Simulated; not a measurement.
Ionisation ladder of thorium, from Th22+ to Th43+. Each ion is in the ground configuration listed by NIST, and IE = E(next ion) - E(this ion). All-electron calculation, scalar-relativistic Kohn-Sham, r2SCAN, spin-polarised, spherical densities, finite nucleus; open shells are filled with parallel spins first (spin-orbit coupling, left out, can overturn this in heavy ions); meta-GGA in the generalised Kohn-Sham scheme; Fermi nuclear charge, rms radius 5.7848 fm. Program: a radial shooting solver on a logarithmic mesh with Libxc functionals.

species           configuration  IE, Delta-SCF (eV)  -e(HOMO) (eV)     HOMO  IE, NIST (eV)    kind  error (eV)
Th22+                 [Xe] 4f14              649.42         635.16       5p            650  theory        -0.6
Th23+    [Kr] 4d10 4f14 5s2 5p5              678.67         664.61  5p down            680  theory        -1.3
Th24+    [Kr] 4d10 4f14 5s2 5p4              707.46         693.63  5p down            720  theory       -12.5
Th25+    [Kr] 4d10 4f14 5s2 5p3              748.01         733.28    5p up            750  theory        -2.0
Th26+    [Kr] 4d10 4f14 5s2 5p2              778.26         763.76    5p up            830  theory       -51.7
Th27+    [Kr] 4d10 4f14 5s2 5p1              807.95         793.75    5p up            870  theory       -62.1
Th28+        [Kr] 4d10 4f14 5s2              950.03         934.95       5s            970  theory       -20.0
Th29+        [Kr] 4d10 4f14 5s1              987.07         971.86    5s up           1010  theory       -22.9
Th30+            [Kr] 4d10 4f14              1159.1         1130.1       4f           1090  theory       +69.1
Th31+            [Kr] 4d10 4f13              1218.6         1189.1  4f down           1160  theory       +58.6
Th32+            [Kr] 4d10 4f12              1279.0         1249.0  4f down           1240  theory       +39.0
Th33+            [Kr] 4d10 4f11              1340.4         1310.0  4f down           1310  theory       +30.4
Th34+            [Kr] 4d10 4f10              1402.7         1371.9  4f down           1380  theory       +22.7
Th35+             [Kr] 4d10 4f9              1465.9         1434.6  4f down           1460  theory        +5.9
Th36+             [Kr] 4d10 4f8              1529.9         1498.3  4f down           1530  theory        -0.1
Th37+             [Kr] 4d10 4f7              1616.7         1583.9    4f up           1600  theory       +16.7
Th38+             [Kr] 4d10 4f6              1683.9         1650.7    4f up           1680  theory        +3.9
Th39+             [Kr] 4d10 4f5              1752.0         1718.4    4f up           1760  theory        -8.0
Th40+             [Kr] 4d10 4f4              1821.0         1787.0    4f up           1830  theory        -9.0
Th41+             [Kr] 4d10 4f3              1890.9         1856.5    4f up           1910  theory       -19.1
Th42+             [Kr] 4d10 4f2              1961.6         1926.8    4f up           1980  theory       -18.4
Th43+             [Kr] 4d10 4f1              2033.0         1997.9    4f up           2060  theory       -27.0

Reference values: NIST Atomic Spectra Database (exp. = measured, semi-emp. = semi-empirical, theory = theoretical value adopted there). The ionisation energy per charge of the ion left behind rises most, in proportion, at Th30+ ([Kr] 4d10 4f14), from 32.902 to 37.391 eV. Open shells are spherical and high-spin; term and fine-structure splittings are not resolved. Spin-orbit splitting is averaged out at the scalar-relativistic level.

Time and hardware: 23 timed runs behind this took 0.11 to 0.17 s of wall time each (median 0.13 s), on one thread (processor not recorded).
